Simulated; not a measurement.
Gas-phase electronic energies from the program, PBE0-D4/def2-TZVP geometries. CCSD(T)/CBS adds triple-zeta CCSD(T) − MP2 to the extrapolated MP2 energy (def2 sets, frozen cores). This one scheme is used for every species. Each species was taken in one conformer, which may not be the lowest.

Reaction (ligand exchange at the Si–O bond): `C[SiH](O)S` + `O[SiH3]` → `C[SiH](S)O[SiH3]` + H₂O

`C[SiH](O)S`:

```xyz
10

C    -1.165    0.366    0.642
Si    0.397    0.318   -0.352
O     0.056   -0.592   -1.680
S     2.064   -0.459    0.744
H    -1.037    0.990    1.529
H    -1.982    0.773    0.041
H    -1.449   -0.639    0.964
H     0.874    1.676   -0.723
H     0.795   -0.827   -2.244
H     1.448   -1.606    1.080
```

`O[SiH3]`:

```xyz
6

O    -0.395    1.066    0.592
Si    0.263   -0.228   -0.188
H    -1.306    1.000    0.878
H     0.256   -1.447    0.667
H     1.657    0.155   -0.506
H    -0.474   -0.546   -1.443
```

`C[SiH](S)O[SiH3]`:

Z-matrix (Å, degrees):
```
C
Si 1 1.854
H 1 1.093 2 110.9
H 1 1.093 2 110.1 3 119.7
H 1 1.092 2 110.8 3 -120.4
S 2 2.141 1 106.4 3 57.0
O 2 1.637 1 110.9 3 -63.9
H 2 1.482 1 112.6 3 176.9
H 6 1.344 2 94.5 1 170.4
Si 7 1.640 2 139.9 1 94.3
H 10 1.483 7 107.5 2 -171.7
H 10 1.486 7 110.7 2 -52.2
H 10 1.485 7 110.5 2 68.8
```

H₂O:

Z-matrix (Å, degrees):
```
O
H 1 0.960
H 1 0.960 2 105.1
```

```csv
species,CCSD/CBS(def2) energy (Eh)
`C[SiH](O)S`,-803.75865
`O[SiH3]`,-366.67836
`C[SiH](S)O[SiH3]`,-1094.07342
H₂O,-76.37179
```

Task: Work out ΔE.

Result: ΔE = (-1094.07342) + (-76.37179) − (-803.75865) − (-366.67836) = -0.00820 Eh = -21.5 kJ/mol. CCSD(T)/CBS gives -21.8 kJ/mol.

Largest T1 diagnostic among the species: 0.011.

The D4 term adds −10.5 kJ/mol with B3LYP and −6.2 kJ/mol with PBE0; it sums over pairs of atoms, weighted by their polarisabilities, and B3LYP, whose exchange is more repulsive, gets the larger term. From PBE to PBE0 (25 % exact exchange), in def2-TZVPP and without D4, ΔE moves by −3.5 kJ/mol.

B3LYP here is the variant with VWN-RPA as its local correlation; programs differ in this.

Wall-clock times of runs on species here (3 to 13 atoms): PBE0-D4/def2-TZVPP single point (4 runs), 0.2 to 6.5 s each on 2 to 4 threads; PBE0-D4/def2-TZVP relaxation (4 runs), 0.8 s to 6.5 min each on 2 to 4 threads; PBE0-D4/def2-TZVP vibrational analysis (3 runs), 0.8 s to 2.5 min each on 2 threads; CCSD(T)/def2-TZVPP single point (4 runs), 0.3 s to 6.6 min each on 2 to 4 threads. They ran on Arm Neoverse V1 or Arm Neoverse V2 (where recorded). Some hosts were shared, so the times are rough. The program was a development build.
